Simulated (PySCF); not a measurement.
Removing the step error of a finite difference

System: C₃H₈BeS (SMILES C[CH2][Be][S]C), singlet, geometry from GFN2-xTB (such geometries of metal compounds can be far from the true shape). Level: HF/6-31G, polarisability (PySCF). Sums are taken with unrounded values, so a last digit can differ.

Second differences of the energy in a field along z gave a polarisability along z of 62.983 bohr³ at step 0.005 and 64.316 bohr³ at step 0.05 (atomic units).

Task: Extrapolate to zero step.

Result: The leading error of a symmetric difference goes as h², so A(h) = A0 + c h². Then c = (64.316 - (62.983))/(0.05² - 0.005²) = 539 (atomic units) and A0 = 62.983 - c × 0.005² = 62.969 bohr³. The analytic value from the same program and level is 62.970 bohr³: the smaller step missed it by 0.013, the extrapolation by -0.001.
